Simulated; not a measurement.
Values are calculated unless marked as measured or tabulated.
Lr40+, configuration [Kr] 4d10 4f14 5s2 5p1 (the NIST ground configuration). Level of theory: scalar-relativistic Kohn-Sham, LDA (Slater exchange, VWN5 correlation), spin-polarised, spherical densities, finite nucleus; open shells are filled with parallel spins first (spin-orbit coupling, left out, can overturn this in heavy ions); Fermi nuclear charge, rms radius 5.95 fm (estimated from 0.836 A^(1/3) + 0.57 fm) (a radial shooting solver on a logarithmic mesh with Libxc functionals).

Normalised radial functions P(r) = r R(r), r in bohr:

```
   r/bohr * 5s down (the largest magnitude, 1.73, reaches the edge; | marks zero)
0.0005558                             |  *
0.0007179                             |  *
0.0009349                             |   *
 0.001208                             |   *
  0.00156                             |    *
 0.002015                             |    *
 0.002624                             |     *
 0.003389                             |     *
 0.004378                             |     *
 0.005656                             |     *
 0.007364                             |   *
 0.009513                             |  *
  0.01229                             *
  0.01587                          *  |
  0.02067                       *     |
   0.0267                    *        |
  0.03449                     *       |
  0.04455                         *   |
  0.05801                             |  *
  0.07494                             |         *
   0.0968                             |           *
    0.125                             |   *
   0.1628                   *         |
   0.2103            *                |
   0.2717                     *       |
   0.3509                             |           *
    0.457                             |                          *
   0.5903                             |                       *
   0.7625                             |          *
    0.985                             |  *
    1.283                             *
    1.657                             *
```

5s down: eigenvalue -1715.2 eV, 4 radial nodes at r = 0.0123, 0.0525, 0.136, 0.304 bohr, <r> = 0.494 bohr, 90 % of the charge inside 0.687 bohr.

Time and hardware: the run behind this took 0.3 s of wall time on one thread (processor not recorded).
